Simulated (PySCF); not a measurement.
Molecule: SMILES [PH2][GeH2][CH]1CCC1, C4H11GeP.

Structure with atom numbers: `[PH2:1][GeH2:2][CH:3]1[CH2:4][CH2:5][CH2:6]1`; H(Xn) means a hydrogen on atom n. Ha(C4), Ha(C5), Ha(C6) are cis to Ge2 on the ring; Hb(C4), Hb(C5), Hb(C6) are trans to Ge2 on the ring.

Geometry PBE0-D3(BJ)/def2-SVP throughout; GIAO in PySCF 2.14.0 with density-fitted response routines, gas phase, one conformer, non-relativistic; equivalent atoms averaged; basis pcSseg-1.

Question: How do the shifts δ (against H3PO4, TMS at the same level) depend on the functional? (a selection of nuclei; ppm; last column core-seconds on shared hosts with different chips, so compare them loosely; the GGAs took longer than the global hybrids here, which isn't the general rule, and the cause wasn't traced)

Answer: 
```tsv
functional	kind	P1	C4/C6	C5	C3	H(Ge2)	Hb(C4)/Hb(C6)	Ha(C5)	H(C3)	H(P1)	core-s
HF	Hartree–Fock	-275.4	21.6	18.1	14.5	3.76	2.19	2.01	1.50	1.27	15
LDA	LDA	-307.9	25.9	18.1	28.1	4.45	2.49	2.18	2.21	1.62	28
PBE	GGA	-287.2	27.1	20.5	27.7	4.17	2.46	2.15	2.12	1.48	35
BLYP	GGA	-271.7	28.3	21.6	30.2	4.09	2.46	2.15	2.11	1.40	35
BP86	GGA	-283.4	27.4	20.7	28.1	4.22	2.45	2.16	2.14	1.51	34
OPBE	GGA	-279.6	26.3	20.9	25.0	4.11	2.40	2.11	2.10	1.52	32
KT2	GGA	-280.7	29.3	22.7	28.8	4.14	2.59	2.27	2.24	1.45	37
KT3	GGA	-264.8	29.0	23.4	28.4	3.94	2.51	2.21	2.16	1.37	41
B97-D	GGA	-263.9	28.0	21.9	28.9	4.13	2.45	2.16	2.13	1.48	42
B3LYP	global hybrid	-277.9	26.6	20.5	26.3	4.03	2.38	2.12	1.97	1.37	26
PBE0	global hybrid	-292.7	25.3	19.5	23.3	4.09	2.36	2.11	1.95	1.44	28
mPW1PW91	global hybrid	-289.1	25.4	19.8	23.4	4.07	2.35	2.10	1.94	1.43	26
WP04	global hybrid	-236.8	28.1	23.2	28.3	3.58	2.17	1.97	1.88	1.17	27
B97-2	global hybrid	-280.0	25.9	20.4	24.2	4.04	2.36	2.11	1.96	1.44	26
BHandHLYP	global hybrid	-280.8	24.6	19.5	21.6	3.91	2.30	2.08	1.79	1.32	25
CAM-B3LYP	range-separated hybrid	-289.1	24.5	19.0	22.7	4.01	2.32	2.08	1.85	1.35	37
wB97X-D	range-separated hybrid	-293.4	24.2	19.0	20.8	4.04	2.28	2.06	1.80	1.39	37
LC-wPBE	range-separated hybrid	-305.6	21.5	17.0	16.8	3.99	2.18	1.98	1.70	1.40	49
```

Question: Which nucleus among those listed moves most, in ppm?

Answer: P1 (phosphorus bonded to Ge, 2 H): from -307.9 ppm with LDA to -236.8 ppm with WP04. The smallest spread is 0.31 ppm, at Ha(C5). Proton shifts span only some 12 ppm, so a few tenths of a ppm matter as much there as several ppm in carbon.

Relativistic effects, spin–orbit coupling among them, are left out; they matter for Ge and for the light atoms bonded to it.
